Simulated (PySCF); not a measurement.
Geometries of 3 isomers of C2H9GeN, from PySCF, PBE0-D3(BJ)/def2-SVP geometry optimisation, gas phase. One conformer each, no zero-point energy, no frequencies.

Question: Which isomer lies lowest at this level?
A.
```xyz
13
angstrom
C     -0.336    1.438    0.216
N     -0.061    0.036    0.391
C     -1.227   -0.802    0.297
Ge     1.548   -0.628   -0.195
H     -0.759    1.692   -0.780
H     -1.066    1.785    0.972
H      0.579    2.036    0.351
H     -1.729   -0.763   -0.694
H     -0.968   -1.854    0.498
H     -1.979   -0.503    1.051
H      1.720   -2.019    0.441
H      1.636   -0.771   -1.739
H      2.634    0.353    0.277
```
B.
```xyz
13
angstrom
Ge     0.419    1.682    1.164
H      0.347    1.676    2.701
H      1.890    1.629    0.691
H     -0.204    2.989    0.617
N     -0.485    0.207    0.601
C     -0.517   -0.297   -0.748
C      0.155   -1.652   -0.912
H     -0.982   -0.347    1.286
H     -1.558   -0.358   -1.125
H     -0.019    0.436   -1.407
H      1.207   -1.607   -0.587
H      0.128   -1.992   -1.960
H     -0.349   -2.417   -0.300
```
C.
```xyz
13
angstrom
Ge     0.575    0.599    0.271
H      0.783    0.519    1.798
H      1.976    0.585   -0.402
C     -0.391    2.206   -0.252
H      0.157    3.102    0.074
H     -1.390    2.215    0.206
H     -0.503    2.253   -1.346
N     -0.466   -0.847   -0.178
C     -0.043   -2.187    0.153
H     -0.864   -0.787   -1.111
H      0.792   -2.585   -0.460
H      0.287   -2.226    1.205
H     -0.883   -2.898    0.064
```

Answer: C. That is GeH2Me(NHMe) (`[GeH2]([NH]C)[CH3]`), 5.1 kcal/mol below the next.

| SMILES | atoms numbered as above | E (Eh) | relative (kcal/mol) | relative (kJ/mol) | dipole (D) |
| --- | --- | --- | --- | --- | --- |
| [H][Ge]([H])([CH3])[NH]C | – | -2212.60115 | 0.0 | 0.0 | 0.90 |
| [H][Ge]([H])([H])[NH]CC | – | -2212.59311 | 5.1 | 21.1 | 0.75 |
| C[N](C)[GeH3] | [CH3:1][N:2]([CH3:3])[GeH3:4] | -2212.58323 | 11.2 | 47.1 | 0.46 |

Run times: 3 timed runs behind this (PBE0-D3(BJ)/def2-SVP geometry optimisation; inputs of 13 atoms) took 24 s to 1.8 min of wall time each, on one thread of various AMD EPYC and Arm Neoverse processors. The hosts were shared, so the times are rough.
